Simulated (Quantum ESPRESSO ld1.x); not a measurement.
Question: The mean radii <r> (bohr) of the occupied orbitals of an atom or ion are listed with their occupations. All-electron calculation, scalar-relativistic Kohn-Sham, LDA (Slater exchange, VWN5 correlation), spin-polarised, spherical densities, point nucleus. Program: ld1.x of Quantum ESPRESSO 7.5.

| orbital | occ. | <r> |
|---|---|---|
| 1s up | 1 | 0.01387 |
| 1s down | 1 | 0.01387 |
| 2s up | 1 | 0.05825 |
| 2s down | 1 | 0.05825 |
| 2p up | 3 | 0.05414 |
| 2p down | 3 | 0.05414 |
| 3s up | 1 | 0.1503 |
| 3s down | 1 | 0.1503 |
| 3p up | 3 | 0.1543 |
| 3p down | 3 | 0.1543 |
| 3d up | 5 | 0.1403 |
| 3d down | 5 | 0.1403 |
| 4s up | 1 | 0.3259 |
| 4s down | 1 | 0.3259 |
| 4p up | 3 | 0.3508 |
| 4p down | 3 | 0.3508 |
| 4d up | 5 | 0.3643 |
| 4d down | 5 | 0.3642 |
| 4f up | 7 | 0.3619 |
| 4f down | 7 | 0.3618 |
| 5s up | 1 | 0.6794 |
| 5s down | 1 | 0.6792 |
| 5p up | 3 | 0.7635 |
| 5p down | 3 | 0.7626 |
| 5d up | 5 | 0.8913 |
| 5d down | 5 | 0.8875 |
| 6s up | 1 | 1.402 |
| 6s down | 1 | 1.395 |
| 6p up | 3 | 1.611 |

Name the element and its charge. Open shells, if any, are filled with parallel spins first.

Answer: Z = 91, protactinium, charge +8: Pa8+ in [Hg] 6p3. The 1s radius gives Z: for a bare nucleus <r> = (2 gamma + 1)/(2Z) with gamma = sqrt(1 - (Z/c)^2), 0.01371 bohr for Z = 91, and screening makes it slightly larger (0.01387 here). The occupations add up to 83, and the charge is Z minus that.

The calculation behind this needed 0.84 s of wall time on one thread (processor not recorded).
